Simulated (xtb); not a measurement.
Species: C4H3FO, SMILES `Fc1ccco1` (charge 0, multiplicity 1).

Question: Give a relaxed geometry from GFN2-xTB (xtb).

Answer: The end point of this relaxation (the ring is rigid and planar, with a single conformer; outside a Z-matrix the atoms follow the SMILES, hydrogens last).
Bonds (Å): F1–C2 1.327, C2–C3 1.356, C2–O6 1.334, C3–C4 1.421, C3–H7 1.069, C4–C5 1.358, C4–H8 1.070, C5–O6 1.351, C5–H9 1.071. Bond angles (°): F1–C2–C3 130.7, F1–C2–O6 116.6, C3–C2–O6 112.7, C2–C3–C4 104.4, C2–C3–H7 127.5, C4–C3–H7 128.2, C3–C4–C5 106.5, C3–C4–H8 126.5, C5–C4–H8 127.1, C4–C5–O6 110.6, C4–C5–H9 132.4, O6–C5–H9 116.9, C2–O6–C5 105.8.
